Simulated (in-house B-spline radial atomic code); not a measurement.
Orbital energies and mean radii along the 101-electron series, configuration [Rn] 5f14 7s1. The effective charge is n√(-2ε), a non-relativistic measure. Computed with an all-electron radial atomic-structure program (B-spline basis): Dirac-Hartree-Fock, average of the configuration, finite nuclei.

```tsv
ion	Z	energy of 5f7/2 (Eh)	mean radius of 5f7/2 (bohr)	energy of 6s1/2 (Eh)	mean radius of 6s1/2 (bohr)	energy of 5f5/2 (Eh)	mean radius of 5f5/2 (bohr)	effective charge of 5f7/2
No+	102	-0.71615	1.0555	-3.0409	1.2276	-0.81341	1.0138	5.9839
Lr2+	103	-1.3164	0.98957	-3.6749	1.19	-1.4232	0.95731	8.1129
Rf3+	104	-1.9936	0.93784	-4.3791	1.1531	-2.1115	0.91077	9.9839
```

Cost: 3 timed runs behind this took 1.8 to 3.3 s of wall time each, on one thread (processor not recorded).
